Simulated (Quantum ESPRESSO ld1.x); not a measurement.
The numbers below are computed, except where a source is named.
Species: Sr XX. Configuration: [Ar] 4s1 (not the ground configuration).

Level of theory: Dirac Kohn-Sham, PBE, spin-unpolarised, spherical densities, point nucleus (ld1.x of Quantum ESPRESSO 7.5).

Energy parts (eV):
| part | energy |
|---|---|
| total | -80762 |
| kinetic | 83420 |
| electron-nucleus | -180547 |
| Hartree | 18552 |
| exchange-correlation | -2188 |

Orbitals (lengths in bohr, moments of r in powers of bohr; <r^-3> diverges for s and p1/2; r(max) is where P^2 peaks):
orbital,occ.,eigenvalue (eV),<1/r>,r(max),<r^2>,<r^-3>,small-component weight
1s1/2,2,-16682.7,38.99,0.02553,0.002068,-,1.91e-02
2s1/2,2,-2907.60,8.840,0.1449,0.03444,-,3.89e-03
2p1/2,2,-2717.45,8.792,0.1135,0.02624,-,3.87e-03
2p3/2,4,-2648.43,8.454,0.1169,0.02758,1729,3.77e-03
3s1/2,2,-956.657,3.331,0.4091,0.2212,-,1.26e-03
3p1/2,2,-889.830,3.261,0.3928,0.2117,-,1.22e-03
3p3/2,4,-875.434,3.181,0.3996,0.2184,364.9,1.20e-03
3d3/2,0,-770.622,3.048,0.3260,0.1788,56.40,1.10e-03
3d5/2,0,-767.607,3.028,0.3278,0.1805,54.41,1.10e-03
4s1/2,1,-455.566,1.636,0.8700,0.8738,-,5.43e-04
4p1/2,0,-429.174,1.596,0.8749,0.8911,-,5.24e-04
4p3/2,0,-424.517,1.569,0.8857,0.9110,118.5,5.17e-04
5s1/2,0,-266.916,0.9823,1.531,2.433,-,3.08e-04

The highest occupied level is 4s1/2 at -455.57 eV. The configuration is held as typed, so some empty levels lie below it. Summed over all electrons, <r^2> = 2.849 bohr^2, which gives a Langevin (diamagnetic) susceptibility term of -2.26 x 10^-6 cm^3/mol.

Cost: the calculation behind this took 1.6 s on one thread (processor not recorded).
